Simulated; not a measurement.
All-electron atom: the thorium ion Th+ in [Rn] 6d1 7s2.

All-electron calculation, non-relativistic Kohn-Sham, r2SCAN, spin-unpolarised, spherical densities, point nucleus; meta-GGA in the generalised Kohn-Sham scheme; relativity is left out, which matters for an element this heavy. Program: a radial shooting solver on a logarithmic mesh with Libxc functionals.

Energy parts (eV):
part                       energy
total                  -662974.82
kinetic                 662838.74
electron-nucleus      -1571682.31
Hartree                 257294.98
exchange-correlation    -11426.23

Orbitals (lengths in bohr, moments of r in powers of bohr; <r^-3> diverges for s and p1/2):
[
 {"orbital": "1s", "occ.": "2", "eigenvalue (eV)": "-96069.50", "<r>": "0.01681", "<r^2>": "0.0003774", "<r^-3>": "-"},
 {"orbital": "2s", "occ.": "2", "eigenvalue (eV)": "-16618.73", "<r>": "0.07040", "<r^2>": "0.005805", "<r^-3>": "-"},
 {"orbital": "2p", "occ.": "6", "eigenvalue (eV)": "-16058.31", "<r>": "0.05939", "<r^2>": "0.004267", "<r^-3>": "26250"},
 {"orbital": "3s", "occ.": "2", "eigenvalue (eV)": "-4171.403", "<r>": "0.1755", "<r^2>": "0.03508", "<r^-3>": "-"},
 {"orbital": "3p", "occ.": "6", "eigenvalue (eV)": "-3899.575", "<r>": "0.1666", "<r^2>": "0.03207", "<r^-3>": "5923"},
 {"orbital": "3d", "occ.": "10", "eigenvalue (eV)": "-3392.611", "<r>": "0.1446", "<r^2>": "0.02435", "<r^-3>": "1071"},
 {"orbital": "4s", "occ.": "2", "eigenvalue (eV)": "-1052.193", "<r>": "0.3758", "<r^2>": "0.1588", "<r^-3>": "-"},
 {"orbital": "4p", "occ.": "6", "eigenvalue (eV)": "-927.1142", "<r>": "0.3760", "<r^2>": "0.1601", "<r^-3>": "1509"},
 {"orbital": "4d", "occ.": "10", "eigenvalue (eV)": "-694.8639", "<r>": "0.3738", "<r^2>": "0.1605", "<r^-3>": "249.2"},
 {"orbital": "4f", "occ.": "14", "eigenvalue (eV)": "-375.6720", "<r>": "0.3639", "<r^2>": "0.1549", "<r^-3>": "62.69"},
 {"orbital": "5s", "occ.": "2", "eigenvalue (eV)": "-238.5629", "<r>": "0.7855", "<r^2>": "0.6880", "<r^-3>": "-"},
 {"orbital": "5p", "occ.": "6", "eigenvalue (eV)": "-190.9616", "<r>": "0.8213", "<r^2>": "0.7555", "<r^-3>": "344.1"},
 {"orbital": "5d", "occ.": "10", "eigenvalue (eV)": "-108.4236", "<r>": "0.9206", "<r^2>": "0.9607", "<r^-3>": "47.05"},
 {"orbital": "6s", "occ.": "2", "eigenvalue (eV)": "-44.9323", "<r>": "1.728", "<r^2>": "3.323", "<r^-3>": "-"},
 {"orbital": "6p", "occ.": "6", "eigenvalue (eV)": "-31.2244", "<r>": "1.919", "<r^2>": "4.122", "<r^-3>": "59.59"},
 {"orbital": "6d", "occ.": "1", "eigenvalue (eV)": "-11.3655", "<r>": "2.666", "<r^2>": "8.173", "<r^-3>": "5.194"},
 {"orbital": "7s", "occ.": "2", "eigenvalue (eV)": "-8.9777", "<r>": "4.179", "<r^2>": "19.36", "<r^-3>": "-"}
]

The highest occupied level is 7s at -8.978 eV. Summed over all electrons, <r^2> = 99.39 bohr^2, which gives a Langevin (diamagnetic) susceptibility term of -78.7 x 10^-6 cm^3/mol. Virial ratio -V/T = 2.00021. The electron density at the nucleus is 5.258e+05 e/bohr^3.

Run time: the calculation behind this took 0.17 s (wall time) on one thread (processor not recorded).
